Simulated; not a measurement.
Hs, configuration [Rn] 5f14 6d5.5 7s2 7p0.5 (fractional occupations, a model configuration).

Calculated with a radial shooting solver on a logarithmic mesh with Libxc functionals: scalar-relativistic Kohn-Sham, r2SCAN, spin-unpolarised, spherical densities, finite nucleus; meta-GGA in the generalised Kohn-Sham scheme; Fermi nuclear charge, rms radius 5.97 fm (estimated from 0.836 A^(1/3) + 0.57 fm).

Energy parts (eV):
| part | energy |
|---|---|
| total | -1157311.81 |
| kinetic | 1486514.15 |
| electron-nucleus | -3043674.83 |
| Hartree | 417153.71 |
| exchange-correlation | -17304.84 |

Orbitals (lengths in bohr, moments of r in powers of bohr; r(max) is where P^2 peaks; r(90%) holds 90 % of the orbital's charge):
\begin{tabular}{lrrrrrr}
orbital & occ. & eigenvalue (eV) & r(max) & <r^4> & r(90%) & <r^2> \\ \hline
1s & 2 & -174303.3 & 0.005801 & 7.846e-08 & 0.0199 & 0.0001598 \\
2s & 2 & -34897.84 & 0.03681 & 9.792e-06 & 0.0696 & 0.002333 \\
2p & 6 & -26885.28 & 0.03346 & 0.00001108 & 0.0717 & 0.002341 \\
3s & 2 & -9271.878 & 0.1059 & 0.0003462 & 0.169 & 0.01509 \\
3p & 6 & -7116.631 & 0.1132 & 0.0004874 & 0.185 & 0.01763 \\
3d & 10 & -5700.049 & 0.09364 & 0.0003899 & 0.175 & 0.01499 \\
4s & 2 & -2598.492 & 0.2348 & 0.006515 & 0.350 & 0.06765 \\
4p & 6 & -1898.525 & 0.2595 & 0.01015 & 0.391 & 0.08376 \\
4d & 10 & -1356.435 & 0.2621 & 0.01239 & 0.413 & 0.09044 \\
4f & 14 & -838.4838 & 0.2222 & 0.01165 & 0.408 & 0.08291 \\
5s & 2 & -646.5131 & 0.4718 & 0.09921 & 0.688 & 0.2674 \\
5p & 6 & -418.1435 & 0.5352 & 0.1756 & 0.794 & 0.3529 \\
5d & 10 & -224.3068 & 0.5903 & 0.3125 & 0.920 & 0.4599 \\
5f & 14 & -45.7799 & 0.6684 & 1.011 & 1.22 & 0.7536 \\
6s & 2 & -108.3712 & 0.9554 & 1.978 & 1.45 & 1.180 \\
6p & 6 & -50.2964 & 1.160 & 5.255 & 1.86 & 1.881 \\
6d & 5.5 & -6.7654 & 1.576 & 44.71 & 3.14 & 4.861 \\
7s & 2 & -9.0487 & 2.331 & 110.4 & 3.99 & 8.410 \\
7p & 0.5 & -1.5001 & 3.502 & 1238 & 7.28 & 25.56 \\
\end{tabular}

The highest occupied level is 7p at -1.500 eV. Summed over all electrons, <r^2> = 90.79 bohr^2, which gives a Langevin (diamagnetic) susceptibility term of -71.9 x 10^-6 cm^3/mol.

The run behind this took 0.13 s of wall time on one thread (processor not recorded).
